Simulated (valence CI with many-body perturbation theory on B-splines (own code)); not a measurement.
# Bh XCV: calculated level list

Level of theory: relativistic CI+MBPT: three valence electrons over a frozen Dirac-Fock core [Ne], radial functions for each j: 11 s, 11 p, 10 d, 8 f, 5 g, 2 h, with the one-electron correlation potential Σ1 (screened to all orders), the two-electron term Σ2, the three-electron term Σ3, Breit, model QED; selected single and double excitations, second order for the rest, scaled by the run's own slope (own B-spline code, finite nucleus).

No measured spectrum was set against this ion. As an estimate, large intervals hold to a few tenths of a per cent, small ones and those within an open d or f shell to about a per cent.

Levels 1 to 45 of 174, with energies above the lowest level, (3s^2 3p1/2) J=1/2. "Leading %" is the weight of the configuration and term that name the level; weights of strongly mixed levels are sums over their largest components and can fall short. In the jj column 3d3/2^4 stands for four electrons in 3d with j = 3/2. Lifetimes count E1, E2, E3, M1 and M2 decay at the calculated energies, and are blank where another channel may lead or the interval is too uncertain; long ones can be off by a factor of two.

```csv
No.,Configuration,Term,J,E (× 10³ cm⁻¹),Leading %,g,Lifetime,Leading jj
1,3s2 3p,2P°,1/2,0.00,100,0.619,,3s^2 3p1/2 (100 %)
2,3s 3p2,4P,1/2,2521.8,46,1.987,9.63 ps,3s 3p1/2^2 (100 %)
3,3s2 3p,2P°,3/2,18869,99,1.302,9.29 ps,3s^2 3p3/2 (99 %)
4,3s 3p2,4P,3/2,20951,84,1.566,1.30 ps,3s 3p1/2 3p3/2 (98 %)
5,3s 3p2,2D,5/2,21198,65,1.301,20.7 ps,3s 3p1/2 3p3/2 (100 %)
6,3s2 3d,2D,3/2,21373,35,0.959,87.2 fs,3s 3p1/2 3p3/2 (64 %)
7,3s 3p2,2P,1/2,21592,67,1.297,8.75 fs,3s 3p1/2 3p3/2 (100 %)
8,3s2 3d,2D,3/2,22004,62,0.842,5.98 fs,3s^2 3d3/2 (62 %)
9,3s 3p 3d,4F°,3/2,23640,67,0.576,8.38 ps,3s 3p1/2 3d3/2 (94 %)
10,3s 3p 3d,2F°,5/2,23907,38,0.983,11.9 ps,3s 3p1/2 3d3/2 (100 %)
11,3p3,2P°,3/2,23947,31,1.166,159 fs,3p1/2^2 3p3/2 (62 %)
12,3s 3p 3d,4D°,1/2,24300,52,0.413,11.5 fs,3s 3p1/2 3d3/2 (100 %)
13,3s 3p 3d,4D°,3/2,24503,20,1.246,6.08 fs,3s 3p1/2 3d3/2 (69 %)
14,3s2 3d,2D,5/2,25377,99,1.172,430 fs,3s^2 3d5/2 (99 %)
15,3p2 3d,2D,3/2,26665,44,0.766,2.60 ps,3p1/2^2 3d3/2 (99 %)
16,3s 3p 3d,4P°,5/2,27507,38,1.335,443 fs,3s 3p1/2 3d5/2 (100 %)
17,3s 3p 3d,2F°,7/2,27716,42,1.208,499 fs,3s 3p1/2 3d5/2 (100 %)
18,3s 3p 3d,2F°,5/2,27854,49,1.016,459 fs,3s 3p1/2 3d5/2 (100 %)
19,3s 3p 3d,2P°,3/2,27887,40,1.113,234 fs,3s 3p1/2 3d5/2 (99 %)
20,3p2 3d,2D,5/2,30491,37,1.172,442 fs,3p1/2^2 3d5/2 (99 %)
21,3s 3p2,4P,5/2,39964,65,1.428,36.1 fs,3s 3p3/2^2 (100 %)
22,3s 3p2,2S,1/2,40460,67,1.940,11.9 fs,3s 3p3/2^2 (100 %)
23,3s 3p2,2P,3/2,40551,57,1.172,5.88 fs,3s 3p3/2^2 (100 %)
24,3p3,2D°,5/2,42529,41,1.191,32.6 fs,3s 3p3/2 3d3/2 (59 %)
25,3p3,4S°,3/2,42679,32,1.398,14.3 fs,3p1/2 3p3/2^2 (58 %)
26,3s 3p 3d,4P°,1/2,42801,79,2.128,14.8 fs,3s 3p3/2 3d3/2 (94 %)
27,3s 3p 3d,4D°,3/2,42836,30,1.224,6.90 fs,3s 3p3/2 3d3/2 (68 %)
28,3s 3p 3d,2F°,7/2,42889,48,1.177,15.8 fs,3s 3p3/2 3d3/2 (100 %)
29,3p3,2P°,1/2,42927,63,0.600,11.1 fs,3p1/2 3p3/2^2 (63 %)
30,3p3,2D°,5/2,42968,35,1.099,7.52 fs,3s 3p3/2 3d3/2 (64 %)
31,3s 3p 3d,2D°,3/2,43315,53,1.014,5.15 fs,3s 3p3/2 3d3/2 (89 %)
32,3s 3p 3d,2F°,5/2,43452,47,1.003,4.23 fs,3s 3p3/2 3d3/2 (77 %)
33,3s 3p 3d,2P°,1/2,43577,48,0.612,4.00 fs,3s 3p3/2 3d3/2 (70 %)
34,3p2 3d,2F,5/2,45125,43,0.941,26.2 fs,3p1/2 3p3/2 3d3/2 (85 %)
35,3p2 3d,4F,3/2,45255,40,0.851,14.7 fs,3p1/2 3p3/2 3d3/2 (96 %)
36,3p2 3d,4D,1/2,45303,80,0.161,11.6 fs,3p1/2 3p3/2 3d3/2 (99 %)
37,3p2 3d,2G,7/2,45366,58,0.982,12.7 fs,3p1/2 3p3/2 3d3/2 (99 %)
38,3s 3d2,4F,3/2,45589,39,0.794,8.12 fs,3s 3d3/2^2 (58 %)
39,3p2 3d,4F,5/2,45642,25,1.071,9.17 fs,3p1/2 3p3/2 3d3/2 (71 %)
40,3p2 3d,2P,1/2,45699,25,1.719,12.4 fs,3p1/2 3p3/2 3d3/2 (70 %)
41,3s 3d2,4F,3/2,45914,30,0.880,5.25 fs,3p1/2 3p3/2 3d3/2 (62 %)
42,3s 3d2,4F,5/2,46093,22,1.050,4.40 fs,3s 3d3/2^2 (57 %)
43,3s 3p 3d,4F°,9/2,46114,100,1.302,16.3 ps,3s 3p3/2 3d5/2 (100 %)
44,3s 3d2,4P,1/2,46319,35,1.963,4.52 fs,3s 3d3/2^2 (70 %)
45,3s 3p 3d,2D°,5/2,46398,44,1.327,59.0 fs,3s 3p3/2 3d5/2 (100 %)
```

The ionisation energy to 3s2 1S_0 of the next ion comes out as 17265 eV (NIST: 17300 ± 400 eV (theoretical)). All 174 levels together are meant to be complete up to 78079 × 10³ cm⁻¹.

The calculation behind this took 82 s on one thread of Arm Neoverse V1. The host was shared with other jobs.
